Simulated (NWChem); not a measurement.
System meant: AlH3SOF2; SMILES of its parts S.[OH][Al]([F])[F]

The following NWChem deck was run.

```
start job
memory heap 200 mb stack 900 mb global 1100 mb
geometry units angstroms noautoz
  Al     0.020723    -0.621478    -0.078861
  F      1.246245    -1.246580     0.859963
  F     -1.510534    -0.699861     0.584553
  O      0.177270    -0.604618    -1.780993
  H      0.462514    -1.349497    -2.311231
  S      0.222662     1.854112     0.059227
  H      0.050071     1.858258    -1.284496
  H     -1.098424     1.987686     0.318997
end
basis spherical
  * library def2-svp
end
dft
  odft
  mult 2
  xc pbe0
  iterations 150
  mulliken
end
task dft energy
```

End of the output:

```
                                 NWChem DFT Module
                                 -----------------

 Summary of "ao basis" -> "ao basis" (spherical)
 ------------------------------------------------------------------------------
       Tag                 Description            Shells   Functions and Types
 ---------------- ------------------------------  ------  ---------------------
 Al                         def2-svp                 8       18   4s3p1d
 F                          def2-svp                 6       14   3s2p1d
 O                          def2-svp                 6       14   3s2p1d
 H                          def2-svp                 3        5   2s1p
 S                          def2-svp                 8       18   4s3p1d

 Summary of "ao basis" -> "ao basis" (spherical)
 ------------------------------------------------------------------------------
       Tag                 Description            Shells   Functions and Types
 ---------------- ------------------------------  ------  ---------------------
 Al                         def2-svp                 8       18   4s3p1d
 F                          def2-svp                 6       14   3s2p1d
 O                          def2-svp                 6       14   3s2p1d
 H                          def2-svp                 3        5   2s1p
 S                          def2-svp                 8       18   4s3p1d

  number of electrons :                   58
  multiplicity        :                    2
 ------------------------------------------------------------------------
  no. of electrons and multiplicity not compatible                  58
 ------------------------------------------------------------------------
 ------------------------------------------------------------------------
  current input line :
    23: task dft energy
 ------------------------------------------------------------------------
 ------------------------------------------------------------------------
 There is an error in the input file
 ------------------------------------------------------------------------
 For more information see the NWChem manual at https://nwchemgit.github.io

0: no. of electrons and multiplicity not compatible:Received an Error in Communication
```

Task: Can this run be used? If not, why, and what is the fix?

Result: The program refused the input. Cause: the multiplicity doesn't fit the number of electrons (an even count wants an odd multiplicity, and the reverse). This input runs:
```
start job
memory heap 200 mb stack 900 mb global 1100 mb
geometry units angstroms noautoz
  Al     0.020723    -0.621478    -0.078861
  F      1.246245    -1.246580     0.859963
  F     -1.510534    -0.699861     0.584553
  O      0.177270    -0.604618    -1.780993
  H      0.462514    -1.349497    -2.311231
  S      0.222662     1.854112     0.059227
  H      0.050071     1.858258    -1.284496
  H     -1.098424     1.987686     0.318997
end
basis spherical
  Al library def2-svp
  F library def2-svp
  O library def2-svp
  H library def2-svp
  S library def2-svp
end
dft
  xc pbe0
  iterations 150
  mulliken
end
task dft energy
```
It converges to -916.61157 Ha (PBE0/def2-SVP).
